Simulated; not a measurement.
Basis-set extrapolation for `CCS[SiH2]C` (PBE0-D4/def2-TZVP geometry, frozen core). Multiplicity 1, RHF reference.

```csv
,def2-TZVPP,def2-QZVPP
HF,-805.994230,-806.020299
MP2 correlation,-0.838112,-0.896959
CCSD(T) correlation,-0.943904,not run
```

Energies in hartree. Use E(X) = E(∞) + A·exp(−7.88·√X) for Hartree–Fock and E(X) = E(∞) + B·X^(−2.97) for correlation, with X = 3 and 4, and add CCSD(T) minus MP2 of the smaller set to the MP2 limit.

Q: What is the CCSD(T) energy at the basis-set limit?

A: HF limit: -806.020299 + (-0.026069) × 0.13774 = -806.02389. MP2 limit: -0.896959 + (-0.058847) × 0.74074 = -0.94055. Higher-order term: -0.943904 − (-0.838112) = -0.10579. Total: -807.07023 hartree, 346.8 kJ/mol below CCSD(T)/def2-TZVPP.

Wall-clock time of a run on this molecule: PBE0-D4/def2-TZVP relaxation, 19 s. It ran on one NVIDIA H100 GPU, with 2 threads of AMD EPYC 7R13. Shared host and GPU; development build.
